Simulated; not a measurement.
Results of a calculation; reference values are marked as such.
Np XXXVIII, configuration [Kr] 4d10 4f10. Level of theory: scalar-relativistic Kohn-Sham, r2SCAN, spin-polarised, spherical densities, finite nucleus; open shells are filled with parallel spins first (spin-orbit coupling, left out, can overturn this in heavy ions); meta-GGA in the generalised Kohn-Sham scheme; Fermi nuclear charge, rms radius 5.7436 fm (a radial shooting solver on a logarithmic mesh with Libxc functionals).

Unscreened Slater integrals over Kohn-Sham orbitals (hartree). They are taken over the spin-up orbitals.

integral     value
F0(4f,4f)   2.8500
F2(4f,4f)   1.5072
F4(4f,4f)  0.98290
F6(4f,4f)  0.71891
F0(4f,4d)   2.7412
F2(4f,4d)   1.3705
F4(4f,4d)  0.89102
G1(4f,4d)   1.4435
G3(4f,4d)  0.98372
G5(4f,4d)  0.71910
F0(4f,4p)   2.7669
F2(4f,4p)   1.4033
G2(4f,4p)   1.1435
G4(4f,4p)  0.83085
F0(4d,4d)   2.6860
F2(4d,4d)   1.3722
F4(4d,4d)  0.93137
F0(4d,4p)   2.7066
F2(4d,4p)   1.3909
G1(4d,4p)   1.7435
G3(4d,4p)   1.1107
F0(4p,4p)   2.7341
F2(4p,4p)   1.4268

Derived for the open shells (J is the average intra-shell exchange parameter used in DFT+U). 4f: F4/F2 = 0.652, F6/F2 = 0.477, J = (286 F2 + 195 F4 + 250 F6)/6435 = 0.1247 hartree.

Cost: the run behind this needed 0.19 s of wall time on one thread (processor not recorded).
